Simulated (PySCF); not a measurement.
Input for PySCF:
```python
from pyscf import gto, scf, dft

mol = gto.M(
    atom='''
C    -0.000000   -0.000000   -0.159091
H     0.000000    0.000000    0.954548
''',
    basis='cc-pvtz',
    charge=0,
    spin=1,
    verbose=4,
)

mf = dft.UKS(mol)
mf.xc = 'camb3lyp'
mf.kernel()
```

Q: Estimate the dipole moment that CAMB3LYP/cc-pVTZ (PySCF) returns for this input.

A: 1.54 D

Q: Give the <S^2> at the level CAMB3LYP/cc-pVTZ.

A: 0.753

These values belong to the state on which the SCF converged, which isn't shown to be the lowest.
